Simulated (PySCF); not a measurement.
C2H7N2, SMILES NCC[NH], multiplicity 2.

Coordinates come from a PBE0-D3(BJ)/def2-SVP optimisation. The isomer is the one that the SMILES or the coordinates give; other isomers of the formula were not compared. One conformer was computed; it need not be the lowest.

Level of theory: TDA-PBE/def2-SVPD in PySCF.

Vertical excitations. Gas-phase values at a fixed geometry.

Computed excitation energies, oscillator strengths and character:
```tsv
state	energy (eV)	λ (nm)	f	main pairs
root 1	1.89	656	0.000	β HOMO→LUMO 99 %
root 2	2.40	516	0.001	β HOMO−1→LUMO 99 %
root 3	4.99	249	0.003	β HOMO−2→LUMO 99 %
root 4	5.47	227	0.000	α HOMO→LUMO 44 %, β HOMO→LUMO+1 55 %
root 5	5.70	218	0.008	α HOMO→LUMO 55 %, β HOMO→LUMO+1 44 %
root 6	5.83	213	0.028	β HOMO−3→LUMO 89 %
root 7	5.99	207	0.001	α HOMO−1→LUMO 92 %
root 8	6.03	206	0.000	α HOMO→LUMO+1 64 %, β HOMO→LUMO+2 30 %
root 9	6.16	201	0.002	α HOMO→LUMO+1 9 %, β HOMO−1→LUMO+1 52 %, β HOMO→LUMO+2 35 %
root 10	6.18	201	0.009	α HOMO→LUMO+1 18 %, β HOMO−1→LUMO+1 42 %, β HOMO→LUMO+2 21 %, β HOMO−4→LUMO 14 %
```
Unrestricted roots are not spin-pure.
